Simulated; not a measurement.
`[BH2][SnH]([OH])[F]` + `C[O][AlH][NH2]` → `B[NH][AlH][O]C` + `[OH][SnH2][F]`  (cleavage of the B–Sn bond)

Isolated molecules relaxed with PBE0-D4/def2-TZVP; ΔE leaves out vibrations. CCSD(T)/CBS adds triple-zeta CCSD(T) − MP2 to the extrapolated MP2 energy (def2 sets, frozen cores). This one scheme is used for every species. DFT in def2-TZVPP. def2 core potentials past Kr. For Sn outer-core shells are correlated without core-valence functions, which leaves a few kJ/mol of doubt a bond. Each species was taken in one conformer, which may not be the lowest.

`[BH2][SnH]([OH])[F]`:

```xyz
8

B     0.582   -0.491   -1.562
Sn    0.101    0.432    0.427
O    -1.673   -0.225    0.935
F     1.260   -0.315    1.780
H     1.620   -1.053   -1.718
H    -0.202   -0.409   -2.454
H     0.208    2.109    0.739
H    -1.896   -0.048    1.852
```

`C[O][AlH][NH2]`:

Cartesian coordinates in Å:
```
C -1.416 0.012 1.368
O -0.724 -0.077 0.160
Al 0.893 0.082 -0.295
N 1.277 -0.132 -2.000
H -1.921 -0.935 1.587
H -0.760 0.246 2.217
H -2.181 0.793 1.310
H 2.020 0.411 0.762
H 2.204 -0.059 -2.385
H 0.608 -0.341 -2.723
```

`B[NH][AlH][O]C`:

```xyz
12

B    -0.781   -1.220    1.384
N    -1.174    0.083    1.182
Al   -1.052   -0.035   -0.628
O     0.340    0.504   -1.412
C     1.604    0.915   -0.992
H    -0.597   -1.830    0.314
H    -0.596   -1.819    2.399
H    -1.363    0.728    1.929
H    -2.277   -0.426   -1.526
H     1.684    0.988    0.101
H     1.839    1.899   -1.411
H     2.370    0.213   -1.339
```

`[OH][SnH2][F]`:

Z-matrix (Å, degrees):
```
Sn
F 1 1.922
O 1 1.948 2 105.3
H 1 1.692 2 107.5 3 112.7
H 1 1.701 2 104.3 3 -117.9
H 3 0.960 1 114.0 2 -61.1
```

CCSD(T)/CBS gives -30.8 kcal/mol.

Problem. Another level gave -33.5 kcal/mol. Which?
A. HF/def2-TZVPP
B. r2SCAN-D4/def2-TZVPP
C. MP2/def2-TZVPP
D. CCSD/def2-TZVPP

Solution. B. r2SCAN-D4 -33.5, HF/def2-TZVPP -27.1, MP2/def2-TZVPP -31.8, CCSD/def2-TZVPP -30.5 kcal/mol.

Largest T1 diagnostic among the species: 0.014.

In def2-TZVPP, CCSD(T) changes the Hartree–Fock value by −4.6 kcal/mol (the triples alone add −1.2 kcal/mol) and MP2 changes it by −4.7 kcal/mol. The D4 term adds −0.8 kcal/mol with B3LYP and −0.4 kcal/mol with PBE0; it sums over pairs of atoms, weighted by their polarisabilities, and B3LYP, whose exchange is more repulsive, gets the larger term.

B3LYP here is the variant with VWN-RPA as its local correlation; programs differ in this.

CCSD(T)/CBS has its own doubt, a few kJ/mol and more with outer-core shells, so smaller differences from it don't rank the levels.

Wall-clock times of runs on species here (6 to 12 atoms): PBE0-D4/def2-TZVPP single point (4 runs), 1.6 to 5.5 s each on 2 to 4 threads; r2SCAN-D4/def2-TZVPP single point (4 runs), 2.4 to 10 s each on 2 to 4 threads; PBE0-D4/def2-TZVP relaxation (4 runs), 12 s to 2.6 min each on 2 to 4 threads; CCSD(T)/def2-TZVPP single point (4 runs), 4.6 s to 2.3 min each on 2 to 4 threads, plus one NVIDIA H100 GPU for 2 of the runs; PBE0-D4/def2-TZVP vibrational analysis (2 runs), 45 s to 1.9 min each on 2 threads. They ran on various AMD EPYC and Arm Neoverse processors (where recorded). Some hosts and some GPUs were shared, and the program was a development build.
